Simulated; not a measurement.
Starting geometry of a relaxation: C2H8AlN (intended: SMILES C[N](C)[AlH2]), H11 moved onto C3.

```xyz
12

C     -0.2208     1.2455     0.0524
N      0.0551    -0.1151     0.5271
C     -0.5917    -1.0963    -0.3512
Al     1.9647    -0.4268     0.5811
H     -1.3158     1.4360     0.0546
H      0.2416     1.9892     0.7367
H      0.1711     1.4038    -0.9775
H     -1.6919    -0.9389    -0.3547
H     -0.4101    -2.1252     0.0275
H     -0.2126    -1.0193    -1.3952
H     -0.9255    -1.1786     0.7147
H      2.9359     0.8255     0.3843
```
Charge 0, spin multiplicity 1.

Method: PBE0/def2-TZVP, restricted as run.

After 20 energy evaluations the energy has fallen by 527.1 kJ/mol and it rearranges. Against the start: No longer counted as bonds: C3–H11 (1.12 → 2.03 Å). Newly counted as bonds: N2–H11 (1.46 → 1.02 Å). The end point (Cs): minimum.

Final geometry:
Distances (Å): C1–N2 1.461, C1–H5 1.096, C1–H6 1.093, C1–H7 1.091, N2–C3 1.461, N2–Al4 2.185, N2–H11 1.015, C3–H8 1.096, C3–H9 1.093, C3–H10 1.091, Al4–H12 1.676; angles (°): N2–C1–H5 112.2, N2–C1–H6 109.6, N2–C1–H7 108.3, H5–C1–H6 108.8, H5–C1–H7 109.5, H6–C1–H7 108.5, C1–N2–C3 112.5, C1–N2–Al4 110.5, C1–N2–H11 109.1, C3–N2–Al4 110.4, C3–N2–H11 109.1, Al4–N2–H11 104.9, N2–C3–H8 112.2, N2–C3–H9 109.5, N2–C3–H10 108.3, H8–C3–H9 108.8, H8–C3–H10 109.5, H9–C3–H10 108.5, N2–Al4–H12 83.7.

Another start of this set ends 126.6 kJ/mol lower at this level (the intended structure, SMILES C[N](C)[AlH2]; C2v). Bonds are judged by distance (1.2 times the sum of covalent radii, 1.32 for bridging hydrogen, 1.5 where pieces are held stiffly; atoms across a flat four-ring of two O, N, S or halogen bridges, and doubly bridged s-block atoms, are not joined).
